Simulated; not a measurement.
## Counterpoise correction, worked out

The pair of CH3Cl (SMILES CCl, atoms 1–5) and AlSi2H7O3 (SMILES [SiH3]O[Al](O)O[SiH3], atoms 6–18), both closed shells, in one local arrangement (a lower one may exist), relaxed at PBE0-D4/def2-TZVP:

```xyz
18
angstrom
C -0.5894 0.2914 -2.2237
Cl -1.9614 0.0216 -1.1069
H -1.0147 0.4697 -3.2071
H 0.0263 -0.6038 -2.2119
H -0.0415 1.1563 -1.8606
Si 0.4778 2.7546 1.0077
O 0.1483 1.1760 0.9201
Al -0.7244 -0.2711 1.0107
O -2.0494 -0.3479 2.0652
O 0.1221 -1.6801 0.5975
Si 1.2791 -2.6577 0.0427
H 1.8395 2.9731 1.5649
H -0.5069 3.4858 1.8499
H 0.4405 3.3469 -0.3636
H -2.4050 -1.1786 2.3737
H 1.4201 -2.5032 -1.4376
H 2.5995 -2.3541 0.6586
H 0.9394 -4.0788 0.3201
```

Basis: def2-TZVPPD; cores frozen in the correlated methods.

MP2 total energies in eV:

| system | geometry | basis functions | energy |
| --- | --- | --- | --- |
| pair | pair | all | -42162.56696 |
| CH3Cl | as in the pair | all (partner as ghosts) | -13592.59629 |
| AlSi2H7O3 | as in the pair | all (partner as ghosts) | -28569.32966 |
| CH3Cl | as in the pair | its own | -13592.54629 |
| AlSi2H7O3 | as in the pair | its own | -28569.29608 |
| CH3Cl | free (PBE0-D4 minimum) | its own | -13592.55181 |
| AlSi2H7O3 | free (PBE0-D4 minimum) | its own | -28569.46771 |

Problem. Work out the interaction energy with and without the counterpoise correction, the superposition error, and the binding energy from the relaxed fragments.

Solution. Without correction: -42162.56696 − (-13592.54629) − (-28569.29608) = -0.72459 eV.
With correction (each fragment in the whole basis): -42162.56696 − (-13592.59629) − (-28569.32966) = -0.64101 eV = -14.78 kcal/mol.
The superposition error is the difference, 0.08358 eV, 12 % of the uncorrected value: each fragment borrows its partner's functions.
Deformation from the free shapes: 0.00552 eV for CH3Cl and 0.17163 eV for AlSi2H7O3.
Binding energy from relaxed fragments: -0.64101 + 0.00552 + 0.17163 = -0.46386 eV = -10.70 kcal/mol (electronic, without zero-point energy; negative means bound). For comparison, the corrected interaction energy by CCSD(T) at an estimated basis limit (MP2 extrapolated from triple and quadruple zeta, plus CCSD(T) − MP2 in triple zeta) is -0.703 eV.

The T1 diagnostic stays at or below 0.013.

For scale, one of the runs: CCSD(T)/def2-TZVPPD, 522 basis functions, launched by `dft run in.yaml --threads 4 --pin off --events-out ev --progress --plain --max-ram 66560MiB --backend cuda --devices 0, --max-vram 37GiB`. Hardware: 4 CPU threads and a share of one NVIDIA H100, shared host. Wall time 31 s; peak host memory 3 GiB.
